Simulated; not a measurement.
Reactions of CH7FOSi2, SMILES `CO[SiH](F)[SiH3]`.

Gas-phase electronic energies from the program, PBE0-D4/def2-TZVP geometries. CCSD(T)/CBS adds triple-zeta CCSD(T) − MP2 to the extrapolated MP2 energy (def2 sets, frozen cores). This one scheme is used for every species, atoms too. Open shells (•) are unrestricted, without spin–orbit coupling. Spin–orbit coupling would lower the free atoms: a little for F. Bonds to Ge are less sure, by a few kJ/mol each and by 10 to 20 or more in all where they break to atoms, as the def2 sets lack core-valence functions. Scalar relativity is left out up to krypton. One conformer a species, not always the lowest.

```csv
reaction,CCSD/CBS(def2) (kJ/mol),CCSD(T)/CBS(def2) (kJ/mol)
`CO[SiH](F)[SiH3]` + H₂O → `O[SiH](F)[SiH3]` + CH₃OH,5,6
`CO[SiH](F)[SiH3]` + silanol → `CO[SiH](F)O[SiH3]` + SiH₄,-156,-152
`CO[SiH](F)[SiH3]` + CH₃OH → `CO[SiH](F)OC` + SiH₄,-135,-133
`CO[SiH](F)[SiH3]` + CH₃NH₂ → `CN[SiH](F)OC` + SiH₄,-89,-88
`CO[SiH](F)[SiH3]` + `[OH][GeH2][OH]` → `[OH][GeH2][O][SiH3]` + `CO[SiH2]F`,-118,-114
`CO[SiH](F)[SiH3]` → F• + `CO[SiH][SiH3]`•,653,661
`CO[SiH](F)[SiH3]` → `O[SiH](F)C[SiH3]`,-120,-121
```

Largest T1 diagnostic: 0.015, for `CO[SiH][SiH3]`•.

Wall times of runs on species here: PBE0-D4/def2-TZVP relaxation (15 runs), 0.8 s to 7.6 min each. They ran on 2 to 4 threads of AMD EPYC 7R13 or Arm Neoverse V1 (where recorded), plus one NVIDIA H100 GPU for 4 of the runs. Some shared hosts and GPUs; development build.
